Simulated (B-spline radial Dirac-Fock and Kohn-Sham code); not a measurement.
# Magnetic form factor of the 5f shell of Am

System: neutral americium, [Rn] 5f6 6d1 7s2 (an excited configuration).

Input file task.json (cfg lists n, l and occupation; rrms is the nuclear radius in fm):

```json
{"items": [{
  "Z": 95,
  "q": 0,
  "cfg": [[1, 0, 2], [2, 0, 2], [2, 1, 6], [3, 0, 2], [3, 1, 6], [3, 2, 10], [4, 0, 2], [4, 1, 6], [4, 2, 10], [4, 3, 14], [5, 0, 2], [5, 1, 6], [5, 2, 10], [5, 3, 6], [6, 0, 2], [6, 1, 6], [6, 2, 1], [7, 0, 2]],
  "A": 243,
  "rrms": 5.9048,
  "do": ["scatter"],
  "s": [0.0, 0.04, 0.05, 0.06, 0.08, 0.1, 0.13, 0.16, 0.2, 0.25, 0.32, 0.41, 0.51, 0.65, 0.82, 1.04, 1.31, 1.66, 2.1, 2.65, 3.35, 4.24, 5.36],
  "pz": [0, 0.1, 0.2, 0.3, 0.4, 0.5, 0.6, 0.8, 1.0, 1.2, 1.4, 1.6, 1.8, 2.0, 2.5, 3.0, 4.0, 5.0, 7.0, 10.0, 15.0, 20.0, 30.0, 40.0, 60.0, 100.0],
  "hv_scatter": [2000, 5000, 8047.8, 10000, 20000, 30000, 500000, 1000000]
}]}
```

Command: `python xray_run.py task.json out`

These are calculated numbers from a B-spline atomic structure program; the model is relativistic Hartree-Fock (Dirac-Fock) wave functions, averaged over the configuration. ⟨j_K⟩ is the integral of the 5f radial density with the spherical Bessel function j_K(4πsr), s = sin θ/λ.

```csv
s (Å⁻¹),⟨j0⟩,⟨j2⟩,⟨j4⟩,⟨j6⟩
0,1.0000,0.0000,0.0000,0.0000
0.04,0.9777,0.0089,0.0000,0.0000
0.05,0.9655,0.0137,0.0001,0.0000
0.06,0.9508,0.0194,0.0002,0.0000
0.08,0.9146,0.0333,0.0006,0.0000
0.1,0.8706,0.0498,0.0014,0.0000
0.13,0.7933,0.0776,0.0036,0.0001
0.16,0.7074,0.1065,0.0072,0.0004
0.2,0.5877,0.1429,0.0146,0.0013
0.25,0.4432,0.1793,0.0274,0.0034
0.32,0.2703,0.2077,0.0491,0.0089
0.41,0.1141,0.2073,0.0763,0.0197
0.51,0.0196,0.1751,0.0975,0.0342
0.65,-0.0221,0.1114,0.1059,0.0525
0.82,-0.0119,0.0467,0.0905,0.0645
1.04,0.0138,0.0047,0.0555,0.0621
1.31,0.0239,-0.0040,0.0204,0.0441
```

Radial moments of the shell: ⟨r²⟩ = 1.916, ⟨r⁴⟩ = 7.927, ⟨r⁶⟩ = 68.37 in powers of bohr.
